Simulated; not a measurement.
Pb36+, configuration [Kr] 4d9 4f1 (not the ground configuration).

Calculated with a radial shooting solver on a logarithmic mesh with Libxc functionals: non-relativistic Kohn-Sham, TPSS, spin-polarised, spherical densities, point nucleus; open shells are filled with parallel spins first (spin-orbit coupling, left out, can overturn this in heavy ions); meta-GGA in the generalised Kohn-Sham scheme; relativity is left out, which matters for an element this heavy.

Energy parts (hartree):
| part | energy |
|---|---|
| total | -18797.2792 |
| kinetic | 18794.5824 |
| electron-nucleus | -42112.7507 |
| Hartree | 4824.2799 |
| exchange-correlation | -303.3909 |

Orbitals (lengths in bohr, moments of r in powers of bohr):
| orbital | occ. | eigenvalue (hartree) | <r^2> |
|---|---|---|---|
| 1s up | 1 | -2957.938 | 0.0004550 |
| 1s down | 1 | -2957.939 | 0.0004550 |
| 2s up | 1 | -542.8363 | 0.007058 |
| 2s down | 1 | -542.7896 | 0.007058 |
| 2p up | 3 | -524.4997 | 0.005204 |
| 2p down | 3 | -524.4653 | 0.005203 |
| 3s up | 1 | -169.4832 | 0.04268 |
| 3s down | 1 | -169.4042 | 0.04264 |
| 3p up | 3 | -160.9307 | 0.03917 |
| 3p down | 3 | -160.8537 | 0.03914 |
| 3d up | 5 | -145.1065 | 0.03001 |
| 3d down | 5 | -145.0272 | 0.02999 |
| 4s up | 1 | -72.71403 | 0.1744 |
| 4s down | 1 | -72.55402 | 0.1746 |
| 4p up | 3 | -68.88150 | 0.1734 |
| 4p down | 3 | -68.71789 | 0.1737 |
| 4d up | 5 | -61.97002 | 0.1672 |
| 4d down | 4 | -61.79742 | 0.1675 |
| 4f up | 1 | -53.20874 | 0.1431 |
| 4f down | 0 | -53.03251 | 0.1434 |
| 5s up | 0 | -39.93027 | 0.5350 |
| 5s down | 0 | -39.86599 | 0.5362 |
| 5p up | 0 | -38.14358 | 0.5481 |
| 5p down | 0 | -38.07987 | 0.5495 |

The highest occupied level is 4f up at -1447.9 eV. Spin moment in Bohr magnetons: 2.

Cost: the calculation behind this needed 0.19 s of wall time on one thread (processor not recorded).
